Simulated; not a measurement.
Correlation energies from several functionals, in hartree. Species: O+ [He] 2s2 2p3; Sb4+ [Kr] 4d10 5s1; Lr3+ [Rn] 5f14; Ac+ [Rn] 7s2. All-electron calculation, non-relativistic Kohn-Sham, LDA (Slater exchange, Perdew-Wang correlation), spin-polarised, spherical densities, point nucleus. Program: a radial shooting solver on a logarithmic mesh with Libxc functionals. Every spin shell is full or empty, so the densities are truly spherical. Functionals are evaluated on that one density, not self-consistently.

PW92: O+ -0.45861; Sb4+ -4.6714; Lr3+ -10.979; Ac+ -9.2526
Chachiyo: O+ -0.44359; Sb4+ -4.6123; Lr3+ -10.871; Ac+ -9.1554
PBE: O+ -0.18731; Sb4+ -2.5906; Lr3+ -6.6186; Ac+ -5.4619
PBEsol: O+ -0.22593; Sb4+ -2.9284; Lr3+ -7.3613; Ac+ -6.1117
AM05: O+ -0.40938; Sb4+ -4.3573; Lr3+ -10.407; Ac+ -8.7299
OP (B88): O+ -0.20856; Sb4+ -2.3928; Lr3+ -5.5639; Ac+ -4.6909
TPSS: O+ -0.19255; Sb4+ -2.5910; Lr3+ -6.6150; Ac+ -5.4600
revTPSS: O+ -0.20033; Sb4+ -2.6180; Lr3+ -6.6588; Ac+ -5.5072
SCAN: O+ -0.18918; Sb4+ -2.5751; Lr3+ -6.6791; Ac+ -5.5129
r2SCAN: O+ -0.19039; Sb4+ -2.5890; Lr3+ -6.6802; Ac+ -5.5333
B95: O+ -0.20730; Sb4+ -3.1863; Lr3+ -8.2991; Ac+ -6.8207

Time and hardware: 4 timed runs behind this took 0.1 to 0.36 s of wall time each, on one thread (processor not recorded).
